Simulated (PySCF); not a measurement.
Order these species by their calculated properties.

All species are isolated and taken at one optimised geometry, non-relativistic unless stated. Electronic properties by PySCF.

The conformers computed, where there is a choice (atom-mapped SMILES and torsion angles):
- `[CH:1]#[C:2][C@@H:3]([SiH3:4])[C:5](=[C:6]=[O:7])[CH:8]=[O:9]`: C2–C3–C5–C6 -21°, C3–C5–C8–O9 1°
- `[CH3:1][C:2](=[O:3])[c:4]1[cH:5][cH:6][cH:7][cH:8][cH:9]1`: C1–C2–C4–C5 0°
- `[CH2:1]=[C:2]1[CH:3]=[CH:4][CH:5]=[C:6]1[C:7]([CH3:8])=[O:9]`: C5–C6–C7–C8 0°
- `[CH3:1][O:2][c:3]1[cH:4][cH:5][c:6]2[c:7]([cH:8]1)[CH2:9]2`: C1–O2–C3–C4 0°

Problem. Rank by HOMO energy, lowest first (wB97X-D/def2-SVPD at GFN2-xTB geometries).
A. `Cc1cscc1C`
B. `c1c[c+]1C`
C. `C=C1C=CC=C1C(C)=O`
D. `CC(=O)c1ccccc1`
E. `C1CCSC1`
F. `C#C[C@@H]([SiH3])C(=C=O)C=O`

Solution. B (-17.68 eV), D (-9.33 eV), F (-9.14 eV), C (-8.60 eV), A (-8.42 eV), E (-8.00 eV).

Problem. By how much do the two ends of that ranking differ?

Solution. By 9.68 eV, between `C1CCSC1` and `C[c+]1cc1`.

Problem. Rank by lowest singlet excitation, highest first (TDDFT wB97X-D/def2-SVPD at GFN2-xTB geometries).
A. `C1CCSC1`
B. `C[c+]1cc1`
C. `[SiH3][C@H](C#C)C(=C=O)C=O`
D. `CC(=O)C1=CC=CC=C1`
E. `Cc1cscc1C`

Solution. B (6.70 eV), E (5.84 eV), A (5.25 eV), D (3.98 eV), C (3.64 eV).

Problem. Rank by HOMO–LUMO gap, highest first (wB97X-D/def2-SVPD at GFN2-xTB geometries).
A. `C[c+]1cc1`
B. `C=C1C=CC=C1C(C)=O`
C. `Cc1cscc1C`
D. `C1SCCC1`
E. `C#C[C@@H]([SiH3])C(=C=O)C=O`
F. `CC(=O)c1ccccc1`

Solution. A (12.40 eV), D (10.24 eV), C (10.01 eV), F (9.33 eV), E (8.99 eV), B (7.71 eV).

Problem. Rank by electronic spatial extent ⟨r²⟩ about the centre of nuclear charge, lowest first (wB97X-D/def2-SVPD at GFN2-xTB geometries).
A. `CC(=O)c1ccccc1`
B. `C[c+]1cc1`
C. `C1CCSC1`
D. `C(C([C@@H](C#C)[SiH3])=C=O)=O`

Solution. B (247 bohr²), C (494 bohr²), A (1219 bohr²), D (1428 bohr²).

Problem. Give the two extremes of that set in Å².

Solution. `C[c+]1cc1`: 69 Å²; `C#C[C@@H]([SiH3])C(=C=O)C=O`: 400 Å².

Problem. Rank by dipole moment, highest first (wB97X-D/def2-SVPD at GFN2-xTB geometries).
A. `C1CCSC1`
B. `CC(=O)c1ccccc1`
C. `Cc1cscc1C`
D. `C#C[C@@H]([SiH3])C(=C=O)C=O`

Solution. B (3.23 D), A (2.24 D), D (1.57 D), C (1.37 D).

Problem. Give the two extremes of that set in atomic units.

Solution. `Cc1cscc1C`: 0.54 au; `CC(=O)c1ccccc1`: 1.27 au.

Problem. Rank by smallest rotational constant, highest first (GFN2-xTB).
A. `CC1=CSC=C1C`
B. `COc1ccc2c(c1)C2`
C. `c1[c+](c1)C`
D. `O=C=C(C=O)[C@H]([SiH3])C#C`

Solution. C (5.491 GHz), A (1.334 GHz), B (0.938 GHz), D (0.843 GHz).

Time and hardware: 7 timed runs behind this (inputs of 9 to 17 atoms) took 6.8 to 93 s of wall time each (median 56 s), on one thread of Arm Neoverse N1 or Arm Neoverse V2 (where recorded). Some hosts were shared with other jobs, which can slow a run.
